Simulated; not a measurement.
Compare A (`CCBCN`) with its isomer B (`CCCBN`).

Calculated with an electronic-structure code (gas phase, PBE0-D4/def2-TZVP geometries, no zero-point term in ΔE). CCSD(T)/CBS adds triple-zeta CCSD(T) − MP2 to the extrapolated MP2 energy (def2 sets, frozen cores). DFT in def2-TZVPP. B3LYP here is the variant with VWN-RPA as its local correlation; programs differ in this. One conformer a species, not always the lowest.

Problem. Which isomer does CCSD(T)/CBS put lower? Give the gap. (An estimate is asked.)

Solution. Computed: B, by 42.0 kcal/mol.

Problem. Give E(B) − E(A) in kcal/mol with MP2/def2-TZVPP, B3LYP-D4, PBE-D4, HF/def2-TZVPP, PBE0-D4, r2SCAN-D4, B2PLYP. (Estimate.)

Solution. Computed: MP2/def2-TZVPP -43.4, B3LYP-D4 -41.5, PBE-D4 -40.8, HF/def2-TZVPP -40.9, PBE0-D4 -41.1, r2SCAN-D4 -41.5, B2PLYP -42.3. None reverses the order clearly.

Largest T1 diagnostic: 0.010.

In def2-TZVPP, CCSD(T) changes the Hartree–Fock value by −1.5 kcal/mol (the triples alone add −0.3 kcal/mol) and MP2 changes it by −2.5 kcal/mol.

Wall times of runs on species here (15 atoms): PBE-D4/def2-TZVPP single point (2 runs), 2.4 to 3.5 s each; CCSD(T)/def2-TZVPP single point (2 runs), 10 to 16 min each. They ran on 4 threads of Arm Neoverse V1 or Arm Neoverse V2. The hosts were shared, and the program was a development build.
